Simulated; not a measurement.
Pu XVII, 78 electrons, occupied as [Xe] 4f14 5d10.

All-electron calculation, scalar-relativistic Kohn-Sham, BLYP, spin-polarised, spherical densities, finite nucleus; Fermi nuclear charge, rms radius 5.8948 fm. Program: a radial shooting solver on a logarithmic mesh with Libxc functionals.

Energy parts (hartree):
total: -29479.4961
kinetic: 34947.5368
electron-nucleus: -74022.5611
Hartree: 10076.5313
exchange-correlation: -481.0031

Orbitals (lengths in bohr, moments of r in powers of bohr; <r^-3> diverges for s and p1/2; r(max) is where P^2 peaks):
[
 {"orbital": "1s", "occ.": "2", "eigenvalue (hartree)": "-4501.088", "<r^2>": "0.0002464", "r(max)": "0.007817", "<1/r>": "127.4", "<r^-3>": "-"},
 {"orbital": "2s", "occ.": "2", "eigenvalue (hartree)": "-857.4293", "<r^2>": "0.003669", "r(max)": "0.04673", "<1/r>": "30.06", "<r^-3>": "-"},
 {"orbital": "2p", "occ.": "6", "eigenvalue (hartree)": "-709.3782", "<r^2>": "0.003316", "r(max)": "0.04015", "<1/r>": "24.83", "<r^-3>": "52080"},
 {"orbital": "3s", "occ.": "2", "eigenvalue (hartree)": "-226.0559", "<r^2>": "0.02349", "r(max)": "0.1324", "<1/r>": "11.07", "<r^-3>": "-"},
 {"orbital": "3p", "occ.": "6", "eigenvalue (hartree)": "-185.1471", "<r^2>": "0.02539", "r(max)": "0.1357", "<1/r>": "9.599", "<r^-3>": "12740"},
 {"orbital": "3d", "occ.": "10", "eigenvalue (hartree)": "-150.6897", "<r^2>": "0.02118", "r(max)": "0.1110", "<1/r>": "8.883", "<r^-3>": "1389"},
 {"orbital": "4s", "occ.": "2", "eigenvalue (hartree)": "-66.19637", "<r^2>": "0.1078", "r(max)": "0.2943", "<1/r>": "4.842", "<r^-3>": "-"},
 {"orbital": "4p", "occ.": "6", "eigenvalue (hartree)": "-52.81759", "<r^2>": "0.1263", "r(max)": "0.3155", "<1/r>": "4.240", "<r^-3>": "3399"},
 {"orbital": "4d", "occ.": "10", "eigenvalue (hartree)": "-39.72371", "<r^2>": "0.1371", "r(max)": "0.3182", "<1/r>": "3.833", "<r^-3>": "339.6"},
 {"orbital": "4f", "occ.": "14", "eigenvalue (hartree)": "-26.01397", "<r^2>": "0.1339", "r(max)": "0.2748", "<1/r>": "3.496", "<r^-3>": "76.89"},
 {"orbital": "5s", "occ.": "2", "eigenvalue (hartree)": "-22.78945", "<r^2>": "0.4449", "r(max)": "0.6053", "<1/r>": "2.229", "<r^-3>": "-"},
 {"orbital": "5p", "occ.": "6", "eigenvalue (hartree)": "-18.49403", "<r^2>": "0.5542", "r(max)": "0.6705", "<1/r>": "1.939", "<r^-3>": "868.1"},
 {"orbital": "5d", "occ.": "10", "eigenvalue (hartree)": "-13.99181", "<r^2>": "0.7118", "r(max)": "0.7449", "<1/r>": "1.667", "<r^-3>": "76.51"}
]

The highest occupied level is 5d at -380.74 eV. The electron density at the nucleus is 8.026e+06 e/bohr^3 (large components only). The density falls to 0.001 e/bohr^3 at r = 1.91 bohr.

The run behind this took 0.29 s of wall time on one thread (processor not recorded).
